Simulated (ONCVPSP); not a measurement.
# PBEsol ONCV dataset for Cm, fully relativistic all-electron reference.

The input file (ONCVPSP 4.0.1):

```
# ATOM AND REFERENCE CONFIGURATION
# atsym  z   nc   nv     iexc    psfile
  Cm 96.00   13    5  -116133      upf
#
#   n    l    f
    1    0    2.00
    2    0    2.00
    2    1    6.00
    3    0    2.00
    3    1    6.00
    3    2   10.00
    4    0    2.00
    4    1    6.00
    4    2   10.00
    4    3   14.00
    5    0    2.00
    5    1    6.00
    5    2   10.00
    5    3    7.00
    6    0    2.00
    6    1    6.00
    6    2    1.00
    7    0    2.00
#
# PSEUDOPOTENTIAL AND OPTIMIZATION
# lmax
    3
#
#   l,   rc,      ep,       ncon, nbas, qcut
    0    1.70    0.00    5    8    7.20
    1    2.20    0.00    4    8    6.30
    2    3.30    0.00    4    9    5.20
    3    0.40    0.00    3    6   30.50
#
# LOCAL POTENTIAL
# lloc, lpopt,  rc(5),   dvloc0
    4    1    0.30    0.00
#
# VANDERBILT-KLEINMAN-BYLANDER PROJECTORs
# l, nproj, debl
    0    2    3.50
    1    1    2.20
    2    2    0.40
    3    2    2.90
#
# MODEL CORE CHARGE
# icmod, fcfact, rcfact
    0    0.00    0.00
#
# LOG DERIVATIVE ANALYSIS
# epsh1, epsh2, depsh
   -4.00    5.00    0.02
#
# OUTPUT GRID
# rlmax, drl
    6.00    0.01
#
# TEST CONFIGURATIONS
# ncnf
    4
# nvcnf
#   n    l    f
    5
    5    3    7.00
    6    0    2.00
    6    1    6.00
    6    2    1.00
    7    0    1.00
#
    5
    5    3    7.00
    6    0    2.00
    6    1    6.00
    6    2    1.00
    7    0    0.00
#
    5
    5    3    7.00
    6    0    2.00
    6    1    6.00
    6    2    0.00
    7    0    0.00
#
    5
    5    3    7.00
    6    0    2.00
    6    1    5.00
    6    2    1.00
    7    0    2.00
#
```

Command:

```bash
oncvpspr.x < Cm.dat > Cm.out
```

Output (shortened: citation, most of the input echo, consistency checks and plot data are left out):

```
ONCVPSP  (Optimized Norm-Conservinng Vanderbilt PSeudopotential)
relativistic version 4.0.1

#   n    l    f        energy (Ha)
    1    0    2.00    -4.7260463D+03
    2    0    2.00    -8.9723592D+02
    2    1    6.00    -6.9176741D+02    -8.6603908D+02
    3    0    2.00    -2.2964653D+02
    3    1    6.00    -1.7491848D+02    -2.1552610D+02
    3    2   10.00    -1.4503189D+02    -1.5305768D+02
    4    0    2.00    -6.0041986D+01
    4    1    6.00    -4.2796637D+01    -5.3614925D+01
    4    2   10.00    -3.0762305D+01    -3.2719893D+01
    4    3   14.00    -1.6961415D+01    -1.7490023D+01
    5    0    2.00    -1.3683912D+01
    5    1    6.00    -8.4090311D+00    -1.1109856D+01
    5    2   10.00    -4.2609043D+00    -4.6638013D+00
    5    3    7.00    -2.2160035D-01    -2.7288113D-01
    6    0    2.00    -2.0496074D+00
    6    1    6.00    -8.5127078D-01    -1.2888745D+00
    6    2    1.00    -6.7232102D-02    -8.8386358D-02
    7    0    2.00    -1.6781358D-01

Reference configufation results
  iterations    30
  all-electron total energy (Ha)   -3.13588678D+04

Begin loop to  construct optimized pseudo wave functions
and semi-local pseudopoentials for all angular momenta

Calculating optimized projector #   1

 for l=   0

    Fraction of norm inside rc  0.812463
    Optimizing pswf for qcut=   7.19 a_B^-1,  ecut=  25.85 Ha
    Residual kinetic energy error=  5.37D-05 Ha
 ERROR pspot:  first pseudo wave function has node,          program will stop
 ERROR pspot: try changing psp parameters for this l
```

The run stopped because the optimised pseudo-wave of the first projector has a node, so the radial equation cannot be inverted for a potential.

The run took about 0.49 s on one core of a shared server CPU.
